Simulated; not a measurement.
Coulomb parameter of the 5f shell of neutral californium in the model configuration [Rn] 5f8.5 7s2 7p1.5, as a second difference U = [E(n + 0.5) + E(n - 0.5) - 2 E(n)] / (0.5)^2 with all orbitals relaxed. "Bare": the charge of the atom changes with n. "Screened": the 7p shell takes up the change at fixed total charge, which measures U(5f,5f) + U(7p,7p) - 2 U(5f,7p). Method: Dirac Kohn-Sham, PBE, spin-unpolarised, spherical densities, finite nucleus; open shells are shared between the two j in proportion to 2j + 1; Fermi nuclear charge, rms radius 5.84 fm (estimated from 0.836 A^(1/3) + 0.57 fm); computed with a radial shooting solver on a logarithmic mesh with Libxc functionals. Estimate both.

Answer. U(bare) = 11.968 eV, U(screened by 7p) = 6.258 eV, against the Slater integral F0(5f,5f) = 21.902 eV with frozen orbitals. The step up makes a negative ion, whose loosely bound charge lowers the bare value.

Cost: 5 timed runs behind this took 0.2 to 0.23 s of wall time each (median 0.21 s), on one thread (processor not recorded).
